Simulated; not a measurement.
Reactions of `OC(O)(F)O[SiH3]`.

Calculated with an electronic-structure code (gas phase, PBE0-D4/def2-TZVP geometries, no zero-point term in ΔE). CCSD(T)/CBS is the MP2 limit (def2-TZVPP, def2-QZVPP) plus CCSD(T) − MP2 in def2-TZVPP, frozen cores. This one scheme is used for every species, atoms too. DFT in def2-TZVPP. B3LYP here is the variant with VWN-RPA as its local correlation; programs differ in this. No spin–orbit coupling; open shells (•) take unrestricted orbitals. Spin–orbit coupling would lower the free atoms: a little for C, F, O, Si. def2 core potentials past Kr. For Mg, Se, Sn outer-core shells are correlated without core-valence functions, so the limit isn't a true one: a few kJ/mol of doubt a bond, and 10 to 20 or more in all where bonds break to atoms. Scalar relativity is left out up to krypton. One conformer a species, not always the lowest.

```json
{"reaction": "`OC(O)(F)O[SiH3]` + `C[S][Mg][OH]` → `C[S][Mg][O][SiH3]` + `OC(O)(O)F`", "PBE0-D4 (kJ/mol)": "-36", "B3LYP-D4 (kJ/mol)": "-33", "HF/CBS(def2) (kJ/mol)": "-42", "CCSD/CBS(def2) (kJ/mol)": "-38"}
{"reaction": "`OC(O)(F)O[SiH3]` + H₂ → `OC(O)F` + `O[SiH3]`", "PBE0-D4 (kJ/mol)": "-39", "B3LYP-D4 (kJ/mol)": "-40", "HF/CBS(def2) (kJ/mol)": "-50", "CCSD/CBS(def2) (kJ/mol)": "-46"}
{"reaction": "`OC(O)(F)O[SiH3]` + H₂ → `OC(O)O[SiH3]` + H–F", "PBE0-D4 (kJ/mol)": "-35", "B3LYP-D4 (kJ/mol)": "-35", "HF/CBS(def2) (kJ/mol)": "-34", "CCSD/CBS(def2) (kJ/mol)": "-46"}
{"reaction": "`OC(O)(F)O[SiH3]` → `OC(O)(O)F` + `[SiH2]`", "PBE0-D4 (kJ/mol)": "324", "B3LYP-D4 (kJ/mol)": "319", "HF/CBS(def2) (kJ/mol)": "319", "CCSD/CBS(def2) (kJ/mol)": "319"}
{"reaction": "`OC(O)(F)O[SiH3]` + `ClB[SeH]` → `[SiH3][Se]BCl` + `OC(O)(O)F`", "PBE0-D4 (kJ/mol)": "18", "B3LYP-D4 (kJ/mol)": "33", "HF/CBS(def2) (kJ/mol)": "45", "CCSD/CBS(def2) (kJ/mol)": "30"}
{"reaction": "`OC(O)(F)O[SiH3]` + `OC1[SiH2]S1` → `OC1([SiH3])[SiH2]S1` + `OC(O)(O)F`", "PBE0-D4 (kJ/mol)": "78", "B3LYP-D4 (kJ/mol)": "88", "HF/CBS(def2) (kJ/mol)": "116", "CCSD/CBS(def2) (kJ/mol)": "91"}
{"reaction": "`OC(O)(F)O[SiH3]` + `C[CH2][SnH3]` → `C[CH]([SiH3])[SnH3]` + `OC(O)(O)F`", "PBE0-D4 (kJ/mol)": "77", "B3LYP-D4 (kJ/mol)": "90", "HF/CBS(def2) (kJ/mol)": "112", "CCSD/CBS(def2) (kJ/mol)": "87"}
{"reaction": "`OC(O)(F)O[SiH3]` + H₂O → `OC(O)(O)O[SiH3]` + H–F", "PBE0-D4 (kJ/mol)": "2", "B3LYP-D4 (kJ/mol)": "4", "HF/CBS(def2) (kJ/mol)": "11", "CCSD/CBS(def2) (kJ/mol)": "0"}
{"reaction": "`OC(O)(F)O[SiH3]` + NH₃ → `NC(O)(F)O[SiH3]` + H₂O", "PBE0-D4 (kJ/mol)": "-2", "B3LYP-D4 (kJ/mol)": "-2", "HF/CBS(def2) (kJ/mol)": "5", "CCSD/CBS(def2) (kJ/mol)": "-5"}
{"reaction": "`OC(O)(F)O[SiH3]` → C• + F• + 5 H• + 3 O• + Si•", "PBE0-D4 (kJ/mol)": "4088", "B3LYP-D4 (kJ/mol)": "4089", "HF/CBS(def2) (kJ/mol)": "2825", "CCSD/CBS(def2) (kJ/mol)": "4057"}
```

Question: Give the CCSD(T)/CBS values in the same order. (Best estimate.)

Answer: Computed: -37, -42, -44, 322, 28, 85, 84, -1, -6, 4130 kJ/mol.

Largest T1 diagnostic: 0.014, for `[SiH2]`.

Wall-clock times of runs on species here (2 to 14 atoms): CCSD(T)/def2-QZVPP single point (5 runs), 0.15 to 10 s each on 2 threads; PBE0-D4/def2-TZVPP single point (20 runs), 0.05 to 7.5 s each on 2 to 4 threads, plus one NVIDIA H100 GPU for one of the runs; B3LYP-D4/def2-TZVPP single point (20 runs), 0.1 to 11 s each on 2 to 4 threads, plus one NVIDIA H100 GPU for one of the runs; PBE0-D4/def2-TZVP relaxation (20 runs), 0.15 s to 2.7 min each on 2 to 4 threads, plus one NVIDIA H100 GPU for 2 of the runs; CCSD(T)/def2-TZVPP single point (20 runs), 0.1 s to 8.2 min each on 2 to 4 threads, plus one NVIDIA H100 GPU for 2 of the runs; PBE0-D4/def2-TZVP vibrational analysis (13 runs), 0.15 s to 2 min each on 2 to 4 threads, plus one NVIDIA H100 GPU for one of the runs. They ran on various AMD EPYC, Arm Neoverse and Intel Xeon processors (where recorded). Some hosts and some GPUs were shared with other jobs. The program was a development build.
